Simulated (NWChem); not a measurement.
|  | SMILES | formula | geometry optimised at |
|---|---|---|---|
| A | [NH2][Ti]([NH2])=[S] | TiN2H4S | PBE-D3(BJ)/def2-SVP |
| B | [Si](C)N | CH5NSi, singlet | B3LYP/6-31G* (spherical d) |
| C | C(/C=C=C)=C\Cl | C5H5Cl | PBE0/def2-SVP |
| D | C=CC(C)C | C5H10 | PBE0/def2-SVP |

Rank by static isotropic polarisability, lowest first, as NWChem gives it at PBE/def2-SVPD. Flexible species stand in one conformer each, which need not be the lowest.

B (57.8 bohr³), D (65.5 bohr³), A (82.8 bohr³), C (86.3 bohr³)
